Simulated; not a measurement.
Isolated molecules relaxed with PBE0-D4/def2-TZVP; ΔE leaves out vibrations. CBS: MP2 limit from def2 TZ/QZ plus the TZ coupled-cluster correction, frozen cores. This one scheme is used for every species. Functionals use def2-TZVPP. B3LYP here is the variant with VWN-RPA as its local correlation; programs differ in this. For Br outer-core shells are correlated without core-valence functions, which leaves a few kJ/mol of doubt a bond. Scalar relativity is left out up to krypton. Each species was taken in one conformer, which may not be the lowest.

`O[SiH2]C(F)Br` + H₂ → `FC([SiH3])Br` + H₂O  (hydrogenolysis of the Si–O bond)

| level | ΔE (kcal/mol) | difference from CCSD(T)/CBS |
| --- | --- | --- |
| r2SCAN-D4 | 18.2 | 1.6 |
| PBE0-D4 | 15.5 | -1.1 |
| B3LYP-D4 | 17.4 | 0.8 |
| ωB97X-V | 17.0 | 0.4 |
| ωB97M-V | 17.4 | 0.8 |
| B2PLYP | 17.1 | 0.5 |
| PBE | 14.8 | -1.8 |
| r2SCAN | 17.9 | 1.3 |
| SCS-MP2/def2-TZVPP | 17.6 | 1.0 |
| CCSD/def2-TZVPP | 16.1 | -0.5 |
| CCSD(T)/def2-TZVPP | 16.6 | 0.0 |
| HF/def2-QZVPP | 16.0 | -0.6 |
| MP2/def2-QZVPP | 18.2 | 1.6 |
| SCS-MP2/def2-QZVPP | 17.7 | 1.1 |
| HF/CBS(def2) | 16.0 | -0.6 |
| CCSD/CBS(def2) | 16.2 | -0.4 |
| CCSD(T)/CBS | 16.6 | 0 |

Largest T1 diagnostic among the species: 0.010.

The D4 term adds +1.4 kcal/mol with B3LYP and +0.8 kcal/mol with PBE0; it sums over pairs of atoms, weighted by their polarisabilities, and B3LYP, whose exchange is more repulsive, gets the larger term. In def2-TZVPP, CCSD(T) changes the Hartree–Fock value by +0.7 kcal/mol (the triples alone add +0.5 kcal/mol) and MP2 changes it by +2.3 kcal/mol.

CCSD(T)/CBS has its own doubt, a few kJ/mol and more with outer-core shells, so smaller differences from it don't rank the levels.

Wall-clock times of runs on species here (2 to 9 atoms): B97M-V/def2-TZVPP single point (2 runs), 0.15 to 0.55 s each on 2 threads; PBE0-D4/def2-TZVPP single point (4 runs), 0.05 to 3.6 s each on 2 to 4 threads; wB97M-V/def2-TZVPP single point (4 runs), 0.15 to 13 s each on 2 to 4 threads; CCSD(T)/def2-TZVPP single point (4 runs), 0.1 s to 4.1 min each on 2 to 4 threads. The processor was Arm Neoverse V1 (where recorded). Some hosts were shared, so the times are rough. The program was a development build.
